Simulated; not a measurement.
Reactions of CH6BClFNSi, SMILES `BC(F)(Cl)[SiH2]N`.

Calculated with an electronic-structure code (gas phase, PBE0-D4/def2-TZVP geometries, no zero-point term in ΔE). CCSD(T)/CBS is the MP2 limit (def2-TZVPP, def2-QZVPP) plus CCSD(T) − MP2 in def2-TZVPP, frozen cores. This one scheme is used for every species. DFT in def2-TZVPP. B3LYP here is the variant with VWN-RPA as its local correlation; programs differ in this. Elements past krypton have def2 core potentials. For Sb outer-core shells are correlated without core-valence functions, which leaves a few kJ/mol of doubt a bond. Each species was taken in one conformer, which may not be the lowest. Close contacts that the SMILES don't draw, and that count in the energies: Cl···B 2.10 Å in `BC(F)(Cl)[SiH2]N`; Cl···B 2.15 Å in `BC(F)Cl`.

```csv
reaction,CCSD(T)/CBS(def2) (kcal/mol)
`BC(F)(Cl)[SiH2]N` + `OBF` → `N[SiH2]OBF` + `BC(F)Cl`,-25.8
`BC(F)(Cl)[SiH2]N` + `N[SiH2]S` → `N[SiH2]S[SiH2]N` + `BC(F)Cl`,-19.6
`BC(F)(Cl)[SiH2]N` + `[OH][SbH2]` → `N[SiH2][SbH][OH]` + `BC(F)Cl`,?
`BC(F)(Cl)[SiH2]N` + `N[Si](O)(O)O` → `N[SiH2]O[Si](N)(O)O` + `BC(F)Cl`,-31.1
```

(1) Fill in the missing values. (Estimate.)

Largest T1 diagnostic: 0.014, for `[OH][SbH2]`.

## Answers

(1) The program gave: `BC(F)(Cl)[SiH2]N` + `[OH][SbH2]` → `N[SiH2][SbH][OH]` + `BC(F)Cl`: -6.6 kcal/mol.

Wall-clock times of runs on species here (5 to 15 atoms): PBE0-D4/def2-TZVPP single point (10 runs), 0.95 to 4.5 s each on 2 to 4 threads, plus one NVIDIA H100 GPU for 3 of the runs; CCSD(T)/def2-QZVPP single point, 80 s on 2 threads. They ran on various AMD EPYC and Arm Neoverse processors (where recorded). Some hosts and some GPUs were shared, and the program was a development build.
